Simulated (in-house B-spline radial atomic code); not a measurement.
**RPA and G0W0 on BHandHLYP: Cn VIII (Cn7+)**

Configuration [Rn] 5f14 6d5, highest spin, mean-field start BHandHLYP. Computed with an all-electron radial atomic-structure program (B-spline basis): all electrons, scalar-relativistic (spin-free one-electron X2C), finite nucleus, each spin shell either full or empty, empty states to l = 9 with an (l + 1/2)⁻⁴ tail; G0W0 by contour deformation at full frequency.

The configuration is carried over from the isoelectronic series.

Without the two-electron picture change, the correlation of inner shells comes somewhat too large for so heavy an element.

Command:
```bash
python run_gw.py task.json out
```
Settings (radii: box in bohr, nucleus in fm):
```
Z                        112
electrons                105
configuration            [Rn] 5f14 6d5
hamiltonian              x2c
method                   bhandhlyp
lmax                     9
rms_radius               6.07159
spin_polarised           True
box_radius               8.41
intervals                65
```

Time taken, with all properties: 22 s on 1 thread of Arm Neoverse N1, with other jobs on the host.

Energies (hartree):

| term | value |
| --- | --- |
| mean-field total | -47010.76005 |
| Hartree-Fock functional on these orbitals | -46998.42012 |
| direct second order | -11.283 |
| second-order exchange | 2.738 |
| SOSEX correction | 2.6232 |

**Question.** What is the RPA correlation energy, and what remains with SOSEX?

**Answer.** RPA gives -10.147 hartree (-2.63 eV per electron); RPA + SOSEX gives -7.5237, and the second-order doubles -8.5455 hartree (no singles). RPA lacks exchange-type terms and so overcorrelates at short range.

Quasi-particle levels (eV):

| level | occupied | mean field | Σx - vxc | Σc | QP weight | G0W0 |
| --- | --- | --- | --- | --- | --- | --- |
| 6d up | yes | -100.25 | -3.64 | ? | ? | ? |
| 6p down | yes | -159.32 | -4.11 | -0.72 | 0.962 | -164.15 |
| 5f down | yes | -175.69 | -7.41 | 2.16 | 0.946 | -180.94 |
| 6d down | no | -88.27 | 5.88 | -3.03 | 0.969 | -85.42 |

G0W0 = mean field + (Σx - vxc) + Σc, with Σc (partial-wave tail included) taken at the quasi-particle energy. Only the outer levels were computed. Levels of low weight are left out.

**Question.** Where does G0W0 put 6d up?

**Answer.** At -104.64 eV, with Σc = -0.74 eV and a quasi-particle weight of 0.969.
